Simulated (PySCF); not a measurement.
Series: strange bonding at carbon and silicon. Isolated molecules, 0 K electronic values unless said otherwise. Each species was relaxed from one start; no search for lower structures was made at this level. The disilyne relaxed to a bridged structure, in which each silyl group sits over both central silicon atoms, not to the open chain that its name and SMILES show. Strings in code marks are SMILES. All members: neutral, multiplicity 1. Level: B3LYP-D3(BJ)/def2-SVP (PySCF). B3LYP has the VWN-RPA correlation part, as in Gaussian. Delta-SCF ions had no search for a lower state.  The removal energy is E(N − 1 electrons) − E(N electrons) at the parent's geometry; ε(HOMO) is measured against the vacuum level.

```json
[
 {"species": "diboryne with two imidazolylidenes `[B-](#[B-]c1[nH]cc[nH+]1)c1[nH]cc[nH+]1`", "−ε(HOMO) (eV)": "3.11", "vertical ionisation energy (Delta-SCF) (eV)": "4.76"},
 {"species": "disilyne with silyl groups `[SiH3][Si]#[Si][SiH3]`", "−ε(HOMO) (eV)": "5.97", "vertical ionisation energy (Delta-SCF) (eV)": "withheld"},
 {"species": "pentasila[1.1.1]propellane `[SiH2]1[Si]23[SiH2][Si]12[SiH2]3`", "−ε(HOMO) (eV)": "6.81", "vertical ionisation energy (Delta-SCF) (eV)": "8.67"},
 {"species": "[1.1.1]propellane `C1C23CC12C3`", "−ε(HOMO) (eV)": "7.18", "vertical ionisation energy (Delta-SCF) (eV)": "9.62"},
 {"species": "twistane `C1CC2CC3CCC2CC13`", "−ε(HOMO) (eV)": "7.36", "vertical ionisation energy (Delta-SCF) (eV)": "9.22"}
]
```

Question: Fit vertical ionisation energy (Delta-SCF) = a + b·x to the 4 complete rows by least squares, with x = −ε(HOMO) in eV. Give a, b and the rms residual, and predict the withheld value.

Answer: Means of the 4 rows: x̄ = 6.115, ȳ = 8.0675 eV. Σ(x − x̄)² = 12.197 and Σ(x − x̄)(y − ȳ) = 13.446, so b = 1.102 and a = ȳ − b·x̄ = 1.329 eV. The rms residual is 0.234 eV. At x = 5.97 the line gives 7.91 eV. The run for disilyne with silyl groups `[SiH3][Si]#[Si][SiH3]` gave 7.93 eV, so the line is off by 0.02 eV, within twice the rms residual.

Codes: PySCF.
